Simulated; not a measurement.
Species: Po V. Configuration: [Hg]. Calculated with a radial shooting solver on a logarithmic mesh with Libxc functionals: scalar-relativistic Kohn-Sham, Slater X-alpha with alpha = 0.835, spin-polarised, spherical densities, finite nucleus; Fermi nuclear charge, rms radius 5.5628 fm.

Unscreened Slater integrals over Kohn-Sham orbitals (cm^-1). They are taken over the spin-up orbitals.

\begin{tabular}{lr}
integral & value \\ \hline
F0(6s,6s) & 106690 \\
F0(6s,5d) & 124750 \\
G2(6s,5d) & 25297 \\
F0(6s,5p) & 129600 \\
G1(6s,5p) & 11123 \\
F0(6s,5s) & 131790 \\
G0(6s,5s) & 6532.6 \\
F0(5d,5d) & 173660 \\
F2(5d,5d) & 91710 \\
F4(5d,5d) & 61755 \\
F0(5d,5p) & 191060 \\
F2(5d,5p) & 98113 \\
G1(5d,5p) & 120720 \\
G3(5d,5p) & 75527 \\
F0(5d,5s) & 199020 \\
G2(5d,5s) & 82416 \\
F0(5p,5p) & 216310 \\
F2(5p,5p) & 116780 \\
F0(5p,5s) & 229020 \\
G1(5p,5s) & 152810 \\
F0(5s,5s) & 245160 \\
\end{tabular}

The calculation behind this needed 0.43 s of wall time on one thread (processor not recorded).
